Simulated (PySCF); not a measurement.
The aim was a calculation of CH$_{5}$Si (SMILES [CH2][SiH3]), doublet, at a GFN2-xTB geometry with DF-MP2/def2-SVP run with PySCF.

PySCF was given this input:
```python
from pyscf import gto, scf, mp

mol = gto.M(
    atom='''
C    -0.017114    0.138611   -1.259453
Si    0.007741   -0.066092    0.572412
H    -0.929594    0.229158   -1.822280
H     0.880094    0.207405   -1.849264
H     0.033502    1.243348    1.244482
H    -1.197921   -0.778685    1.002944
H     1.208229   -0.807607    0.967066
''',
    basis='def2-svp',
    charge=0,
    spin=1,
    verbose=3,
)

mf = scf.UHF(mol)
mf = mf.density_fit(auxbasis='def2-universal-jkfit')
mf.kernel()

pt = mp.MP2(mf, frozen=[1, 2, 3, 4, 5, 6])
pt.kernel()
print('E(MP2) = %.10f' % pt.e_tot)
```

Output, abridged:

```
converged SCF energy = -329.542471992239  <S^2> = 0.76019042  2S+1 = 2.0101646
E(DFUMP2) = -329.712991644882  E_corr = -0.170519652642872
E(SCS-DFUMP2) = -329.720005916757  E_corr = -0.177533924518422
E(MP2) = -329.7129916449
```

### Question
Find the mistake and give the fix.

### Answer
The frozen orbitals were listed from 1, but PySCF counts from 0. The run ends without an error, but with the wrong result: -329.71299 Eh against -329.76322 Eh for the correct input (31.52 kcal/mol). Signs: MP2 correlation energy -0.1705 Eh in place of -0.2208 Eh. Mend: frozen=6.
```diff
-pt = mp.MP2(mf, frozen=[1, 2, 3, 4, 5, 6])
+pt = mp.MP2(mf, frozen=6)
 pt.kernel()
```
